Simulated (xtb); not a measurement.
xtb input (GFN2-xTB):

```bash
xtb mol.xyz --gfn 2 --ohess tight --chrg 0 --uhf 0
```
mol.xyz:
```
6

Cl     1.77177152     1.13626053    -0.06969365
C      0.63719701    -0.18580206    -0.03517220
C     -0.65688827    -0.08769206     0.01234293
Cl    -1.60727305     1.34947358     0.08290518
H      1.16801241    -1.11467820    -0.01309466
H     -1.30366951    -0.98694968     0.03886665
```

Output:

```
-----------------------------------------------------------
     |                   =====================                   |
     |                           x T B                           |
     |                   =====================                   |
     |                         S. Grimme                         |
     |          Mulliken Center for Theoretical Chemistry        |
     |                    University of Bonn                     |
      -----------------------------------------------------------

   xtb is free software: you can redistribute it and/or modify it under
   the terms of the GNU Lesser General Public License as published by
   the Free Software Foundation, either version 3 of the License, or
   (at your option) any later version.

   xtb is distributed in the hope that it will be useful,
   but WITHOUT ANY WARRANTY; without even the implied warranty of
   MERCHANTABILITY or FITNESS FOR A PARTICULAR PURPOSE.  See the
   GNU Lesser General Public License for more details.

   Cite this work as:
   * C. Bannwarth, E. Caldeweyher, S. Ehlert, A. Hansen, P. Pracht,
     J. Seibert, S. Spicher, S. Grimme, WIREs Comput. Mol. Sci., 2020, 11,
     e01493. DOI: 10.1002/wcms.1493

   for GFN2-xTB:
   * C. Bannwarth, S. Ehlert and S. Grimme., J. Chem. Theory Comput., 2019,
     15, 1652-1671. DOI: 10.1021/acs.jctc.8b01176
   for GFN1-xTB:
   * S. Grimme, C. Bannwarth, P. Shushkov, J. Chem. Theory Comput., 2017,
     13, 1989-2009. DOI: 10.1021/acs.jctc.7b00118
   for GFN0-xTB:
   * P. Pracht, E. Caldeweyher, S. Ehlert, S. Grimme, ChemRxiv, 2019, preprint.
     DOI: 10.26434/chemrxiv.8326202.v1
   for GFN-FF:
   * S. Spicher and S. Grimme, Angew. Chem. Int. Ed., 2020, 59, 15665-15673.
     DOI: 10.1002/anie.202004239

   for ALPB and GBSA implicit solvation:
   * S. Ehlert, M. Stahn, S. Spicher, S. Grimme, J. Chem. Theory Comput.,
     2021, 17, 4250-4261. DOI: 10.1021/acs.jctc.1c00471

   for ddCOSMO and CPCM-X implicit solvation:
   * M. Stahn, S. Ehlert, S. Grimme, J. Phys. Chem. A,
     2023, XX, XXXX-XXXX. DOI: 10.1021/acs.jpca.3c04382

   for DFT-D4:
   * E. Caldeweyher, C. Bannwarth and S. Grimme, J. Chem. Phys., 2017,
     147, 034112. DOI: 10.1063/1.4993215
   * E. Caldeweyher, S. Ehlert, A. Hansen, H. Neugebauer, S. Spicher,
     C. Bannwarth and S. Grimme, J. Chem. Phys., 2019, 150, 154122.
     DOI: 10.1063/1.5090222
   * E. Caldeweyher, J.-M. Mewes, S. Ehlert and S. Grimme, Phys. Chem. Chem. Phys.
     2020, 22, 8499-8512. DOI: 10.1039/D0CP00502A

   for sTDA-xTB:
   * S. Grimme and C. Bannwarth, J. Chem. Phys., 2016, 145, 054103.
     DOI: 10.1063/1.4959605

   in the mass-spec context:
   * V. Asgeirsson, C. Bauer and S. Grimme, Chem. Sci., 2017, 8, 4879.
[...]

      molecular mass/u    :       96.9432285
   center of mass at/Å    :        0.0547039       0.8708777       0.0016415
  moments of inertia/u·Å² :        0.4420260E+02   0.1976543E+03   0.2418569E+03
rotational constants/cm⁻¹ :        0.3813719E+00   0.8528848E-01   0.6970086E-01

 * 5 selected distances

     #   Z          #   Z                                           value/Å
     1  17 Cl       2   6 C                                       1.7122850 (max)
     2   6 C        3   6 C                                       1.3250191
     3   6 C        4  17 Cl                                      1.7119404
     2   6 C        5   1 H                                       1.0782615 (min)
     3   6 C        6   1 H                                       1.0783448

 * 3 distinct bonds (by element types)

   Z      Z             #   av. dist./Å        max./Å        min./Å
   1 H    6 C           2     1.0783032     1.0783448     1.0782615
   6 C    6 C           1     1.3250191     1.3250191     1.3250191
   6 C   17 Cl          2     1.7121127     1.7122850     1.7119404

           -------------------------------------------------
          |               Frequency Printout                |
           -------------------------------------------------
 projected vibrational frequencies (cm⁻¹)
eigval :       -0.00    -0.00    -0.00     0.00     0.00     0.00
eigval :      141.87   368.99   522.77   696.85   733.84   802.70
eigval :      803.94  1145.93  1211.08  1620.21  3072.67  3085.59
 reduced masses (amu)
   1: 15.35   2: 29.00   3: 30.70   4: 27.07   5: 31.72   6: 33.28   7: 33.63   8: 11.86
Molecule has the following symmetry elements: (C2) 2*(sigma)
It seems to be the C2v point group
   9: 18.81  10: 19.34  11:  3.35  12:  3.01  13: 13.53  14:  1.42  15:  3.37  16: 11.70
  17:  1.77  18:  1.91
 IR intensities (km·mol⁻¹)
   1:  2.11   2:  0.74   3:  0.05   4:  0.21   5:  0.42   6:  0.41   7:  0.33   8:  0.00
   9:  3.73  10:  3.97  11: 36.75  12:  0.13  13: 15.76  14:  2.40  15: 61.64  16: 21.31
  17:  2.90  18:  0.59
 Raman intensities (Ä⁴*amu⁻¹)
   1:  0.00   2:  0.00   3:  0.00   4:  0.00   5:  0.00   6:  0.00   7:  0.00   8:  0.00
   9:  0.00  10:  0.00  11:  0.00  12:  0.00  13:  0.00  14:  0.00  15:  0.00  16:  0.00
  17:  0.00  18:  0.00
 output can be read by thermo (or use thermo option).
 writing <g98.out> molden fake output.
 recommended (thermochemical) frequency scaling factor: 1.0
           -------------------------------------------------
          |             Thermodynamic Functions             |
           -------------------------------------------------

c2v symmetry found (for desy threshold:  0.10E+00) used in thermo

          ...................................................
          :                      SETUP                      :
          :.................................................:
          :  # frequencies                          12      :
          :  # imaginary freq.                       0      :
          :  linear?                             false      :
          :  only rotor calc.                    false      :
          :  symmetry                              c2v      :
          :  rotational number                       2      :
          :  scaling factor                  1.0000000      :
          :  rotor cutoff                   50.0000000 cm⁻¹ :
          :  imag. cutoff                  -20.0000000 cm⁻¹ :
          :.................................................:

    mode    ω/cm⁻¹     T·S(HO)/kcal·mol⁻¹    T·S(FR)/kcal·mol⁻¹   T·S(vib)
   ------------------------------------------------------------------------
       1    141.87    -0.82841 ( 98.48%)    -0.74739 (  1.52%)    -0.82718
   ------------------------------------------------------------------------

   temp. (K)  partition function   enthalpy   heat capacity  entropy
                                   cal/mol     cal/K/mol   cal/K/mol   J/K/mol
 298.15  VIB   2.96                 1013.180      8.015      5.548
         ROT  0.555E+05              888.752      2.981     24.691
         INT  0.164E+06             1901.933     10.996     30.239
         TR   0.923E+27             1481.254      4.968     39.607
         TOT                        3383.1868    15.9637    69.8464   292.2372

       T/K    H(0)-H(T)+PV         H(T)/Eh          T*S/Eh         G(T)/Eh
   ------------------------------------------------------------------------
    298.15    0.539145E-02    0.377561E-01    0.331863E-01    0.456983E-02
   ------------------------------------------------------------------------

         :::::::::::::::::::::::::::::::::::::::::::::::::::::
         ::                  THERMODYNAMIC                  ::
         :::::::::::::::::::::::::::::::::::::::::::::::::::::
         :: total free energy         -14.362295138328 Eh   ::
         ::.................................................::
         :: total energy              -14.366864965933 Eh   ::
         :: zero point energy           0.032364641109 Eh   ::
         :: G(RRHO) w/o ZPVE           -0.027794813504 Eh   ::
         :: G(RRHO) contrib.            0.004569827604 Eh   ::
         :::::::::::::::::::::::::::::::::::::::::::::::::::::

optimized geometry written to: xtbopt.xyz

           -------------------------------------------------
          | TOTAL ENERGY              -14.366864965933 Eh   |
          | TOTAL ENTHALPY            -14.329108873540 Eh   |
          | TOTAL FREE ENERGY         -14.362295138328 Eh   |
          | GRADIENT NORM               0.000357458300 Eh/α |
          | HOMO-LUMO GAP               4.201774426499 eV   |
           -------------------------------------------------

------------------------------------------------------------------------
Note: The following floating-point exceptions are signalling: IEEE_UNDERFLOW_FLAG IEEE_DENORMAL
normal termination of xtb
------------------------------------------------------------------------
 total:
 SCF:
 ANC optimizer:
 analytical hessian:
```
